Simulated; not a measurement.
Reactions of CH$_{7}$ClOSi$_{2}$, SMILES `C[Si](O)([SiH3])Cl`.

Program: an electronic-structure code. Geometries: PBE0-D4/def2-TZVP. ΔE: electronic, gas phase. CCSD(T)/CBS adds triple-zeta CCSD(T) − MP2 to the extrapolated MP2 energy (def2 sets, frozen cores). This one scheme is used for every species. def2 core potentials past Kr. For Br, Ge, Sn outer-core shells are correlated without core-valence functions, which leaves a few kJ/mol of doubt a bond. Scalar relativity is left out up to krypton. Each species was taken in one conformer, which may not be the lowest.

Task: Order these by ΔE at CCSD(T)/CBS, lowest first. (Estimate.)
A. `C[Si](O)([SiH3])Cl` + `C=C(N)Br` → `C=C(Br)N[SiH3]` + `C[SiH](O)Cl`
B. `C[Si](O)([SiH3])Cl` + `C[N](C)[GeH3]` → `C[N]([SiH3])[GeH3]` + `C[Si](C)(O)Cl`
C. `C[Si](O)([SiH3])Cl` + `[OH][SnH2][OH]` → `C[O][SnH2][OH]` + `O[SiH]([SiH3])Cl`
D. `C[Si](O)([SiH3])Cl` + `[SH][SnH3]` → `C[S][SnH3]` + `O[SiH]([SiH3])Cl`
E. `C[Si](O)([SiH3])Cl` + `C=C[SiH](C)O` → `C=C[SiH](C)O[SiH3]` + `C[SiH](O)Cl`
F. `C[Si](O)([SiH3])Cl` + `FCCCl` → `O[Si](F)([SiH3])Cl` + `CCCCl`
G. `C[Si](O)([SiH3])Cl` + `CS[SiH2]S` → `[SiH3]S[SiH2]S` + `C[Si](C)(O)Cl`

Result: F (-191.9 kJ/mol), B (-141.8 kJ/mol), G (-129.4 kJ/mol), E (-113.7 kJ/mol), A (-56.5 kJ/mol), D (+68.9 kJ/mol), C (+118.3 kJ/mol).

Largest T1 diagnostic: 0.014, for `[OH][SnH2][OH]`.

Wall-clock times of runs on species here: PBE0-D4/def2-TZVP vibrational analysis (15 runs), 25 s to 9.5 min each. They ran on 2 to 4 threads of various AMD EPYC, Arm Neoverse and Intel Xeon processors (where recorded), plus one NVIDIA H100 GPU for one of the runs. Some shared hosts and GPUs; development build.
